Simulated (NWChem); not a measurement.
C2H6Al2F4; SMILES of its parts [CH3][Al]([F])[F].[Al]([F])([CH3])[F]

```xyz
14

Al     1.2610    -0.0432    -0.0760
Al    -1.2610     0.0432    -0.0760
C      0.0567     1.6588    -0.1536
H      0.9197     2.0789     0.4004
H     -0.7757     2.1362     0.4008
H      0.0705     2.0723    -1.1729
F      2.0570    -0.0698     1.3859
F      2.1534    -0.0744    -1.4791
C     -0.0567    -1.6588    -0.1536
H     -0.9197    -2.0789     0.4004
H      0.7757    -2.1362     0.4008
H     -0.0705    -2.0723    -1.1729
F     -2.0570     0.0698     1.3859
F     -2.1534     0.0744    -1.4791
```
Atoms are numbered in this order, from 1.

Structure relaxed at the PBE0/def2-SVP level. No frequency run checked for a minimum.

### Question
Give the principal values of the shielding tensors (ppm) of Al1, C3, F7, F8 from PBE/pcSseg-1, GIAO (NWChem), with their diamagnetic and paramagnetic parts as GIAO splits them.

### Answer
| atom | σ11 | σ22 | σ33 | isotropic | diamagnetic | paramagnetic |
|---|---|---|---|---|---|---|
| Al1 | 440.9 | 457.7 | 550.0 | 482.8 | 795.7 | -312.8 |
| C3 | 182.2 | 182.3 | 201.9 | 188.8 | 260.7 | -71.8 |
| F7 | 296.7 | 301.4 | 390.6 | 329.6 | 471.5 | -141.9 |
| F8 | 300.2 | 339.4 | 416.7 | 352.1 | 472.4 | -120.3 |
